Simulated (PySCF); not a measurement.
C₂H₄F₂GaN, singlet, geometry from GFN2-xTB (such geometries of metal compounds can be far from the true shape); DF-B3LYP/pcseg-2 run with PySCF.

PySCF was given this input:
```python
from pyscf import gto, scf, dft

mol = gto.Mole()
mol.atom = '''
    Ga    0.30841176   -0.97288826    0.29103575
    H     1.25820285   -2.02303722   -0.17511333
    F     0.69704482   -0.02231632    1.70636083
    F    -1.40962144   -1.19448962    0.05251365
    C    -0.68058813    3.00424459   -1.23617479
    C    -0.09401813    1.71999204   -1.08981127
    N     0.39212321    0.68532602   -0.98857571
    H    -1.73834451    2.88730724   -1.47400468
    H    -0.18345979    3.55832025   -2.03235811
    H    -0.58119824    3.54549731   -0.29455641
'''
mol.basis = 'pcseg-2'
mol.verbose = 4
mol.max_memory = 1800
mol.build()

mf = dft.RKS(mol)
mf.xc = 'b3lyp'
mf = mf.density_fit(auxbasis='def2-universal-jkfit')
mf.kernel()
```

Output, abridged:

```
PySCF version 2.14.0

[INPUT] verbose = 4
[INPUT] num. atoms = 10
[INPUT] num. electrons = 72
[INPUT] charge = 0
[INPUT] spin (= nelec alpha-beta = 2S) = 0
[INPUT] symmetry False subgroup None
[INPUT] Mole.unit = angstrom
[INPUT] Symbol           X                Y                Z      unit          X                Y                Z       unit  Magmom
[INPUT]  1 Ga     0.308411760000  -0.972888260000   0.291035750000 AA    0.582813759995  -1.838492361205   0.549977859957 Bohr   0.0
[INPUT]  2 H      1.258202850000  -2.023037220000  -0.175113330000 AA    2.377658795647  -3.822986285601  -0.330916234461 Bohr   0.0
[INPUT]  3 F      0.697044820000  -0.022316320000   1.706360830000 AA    1.317223806347  -0.042171732908   3.224554638386 Bohr   0.0
[INPUT]  4 F     -1.409621440000  -1.194489620000   0.052513650000 AA   -2.663798460915  -2.257258240436   0.099236416301 Bohr   0.0
[INPUT]  5 C     -0.680588130000   3.004244590000  -1.236174790000 AA   -1.286125169330   5.677199486306  -2.336031795192 Bohr   0.0
[INPUT]  6 C     -0.094018130000   1.719992040000  -1.089811270000 AA   -0.177668516444   3.250313892032  -2.059444827764 Bohr   0.0
[INPUT]  7 N      0.392123210000   0.685326020000  -0.988575710000 AA    0.741005473985   1.295078483838  -1.868137345297 Bohr   0.0
[INPUT]  8 H     -1.738344510000   2.887307240000  -1.474004680000 AA   -3.284995034041   5.456219921074  -2.785465151527 Bohr   0.0
[INPUT]  9 H     -0.183459790000   3.558320250000  -2.032358110000 AA   -0.346688757970   6.724250735994  -3.840600214939 Bohr   0.0
[INPUT] 10 H     -0.581198240000   3.545497310000  -0.294556410000 AA   -1.098305497679   6.700018891282  -0.556630943135 Bohr   0.0

nuclear repulsion = 439.270325002075
number of shells = 36
number of NR pGTOs = 414
number of NR cGTOs = 249
basis = pcseg-2
ecp = {}

******** <class 'pyscf.df.df_jk.DFRKS'> ********
method = DFRKS
initial guess = minao
damping factor = 0
level_shift factor = 0
DIIS = <class 'pyscf.scf.diis.CDIIS'>
diis_start_cycle = 1
diis_space = 8
diis_damp = 0
SCF conv_tol = 1e-09
SCF conv_tol_grad = None
SCF max_cycles = 50
direct_scf = False
XC library pyscf.dft.libxc version 7.1.2
    S. Lehtola, C. Steigemann, M. J. T. Oliveira, and M. A. L. Marques,  SoftwareX 7, 1–5 (2018)
XC functionals = b3lyp
    P. J. Stephens, F. J. Devlin, C. F. Chabalowski, and M. J. Frisch,  J. Phys. Chem. 98, 11623 (1994)
radial grids:
    Treutler-Ahlrichs [JCP 102, 346 (1995); DOI:10.1063/1.469408] (M4) radial grids

becke partition: Becke, JCP 88, 2547 (1988); DOI:10.1063/1.454033
pruning grids: <function nwchem_prune>
grids dens level: 3
symmetrized grids: False
atomic radii adjust function: <function treutler_atomic_radii_adjust>
small_rho_cutoff = 0
Set gradient conv threshold to 3.16228e-05
Initial guess from minao.
tot grids = 130800
******** <class 'pyscf.df.df.DF'> ********
auxbasis = def2-universal-jkfit
init E= -2258.04557385358
  HOMO = -0.365202282063263  LUMO = -0.064899818178306  gap/eV = 8.17165
cycle= 1 E= -2258.02210744365  delta_E= 0.0235  |g|= 1.18  |ddm|= 2.56
  HOMO = -0.159628516356083  LUMO = -0.0472338716134661  gap/eV = 3.05841
cycle= 2 E= -2257.3684326982  delta_E= 0.654  |g|= 2.33  |ddm|= 1.95
  HOMO = -0.319832181553718  LUMO = -0.0470878590667816  gap/eV = 7.42175
cycle= 3 E= -2258.2305239208  delta_E= -0.862  |g|= 0.249  |ddm|= 1.33
  HOMO = -0.312848044401397  LUMO = -0.0523792406350658  gap/eV = 7.08772
cycle= 4 E= -2258.23843846219  delta_E= -0.00791  |g|= 0.108  |ddm|= 0.22
  HOMO = -0.316389677417945  LUMO = -0.0527752575292713  gap/eV = 7.17331
cycle= 5 E= -2258.23961929415  delta_E= -0.00118  |g|= 0.0791  |ddm|= 0.0903
  HOMO = -0.317411792435363  LUMO = -0.0514400886320932  gap/eV = 7.23746
cycle= 6 E= -2258.24080716018  delta_E= -0.00119  |g|= 0.00438  |ddm|= 0.0384
  HOMO = -0.316790578068098  LUMO = -0.0510874886722146  gap/eV = 7.23015
cycle= 7 E= -2258.24081117439  delta_E= -4.01e-06  |g|= 0.000749  |ddm|= 0.00382
  HOMO = -0.316948342002599  LUMO = -0.0511820130195169  gap/eV = 7.23187
cycle= 8 E= -2258.24081128052  delta_E= -1.06e-07  |g|= 0.000237  |ddm|= 0.000695
  HOMO = -0.316966334897117  LUMO = -0.0511407957228798  gap/eV = 7.23348
cycle= 9 E= -2258.24081129413  delta_E= -1.36e-08  |g|= 5.45e-05  |ddm|= 0.000216
  HOMO = -0.316962651690611  LUMO = -0.0511472447504371  gap/eV = 7.23321
cycle= 10 E= -2258.24081129469  delta_E= -5.52e-10  |g|= 2.16e-05  |ddm|= 4.08e-05
  HOMO = -0.316961267784299  LUMO = -0.0511474240151255  gap/eV = 7.23316
Extra cycle  E= -2258.24081129454  delta_E= 1.48e-10  |g|= 3.86e-05  |ddm|= 2.78e-05
converged SCF energy = -2258.24081129454
```
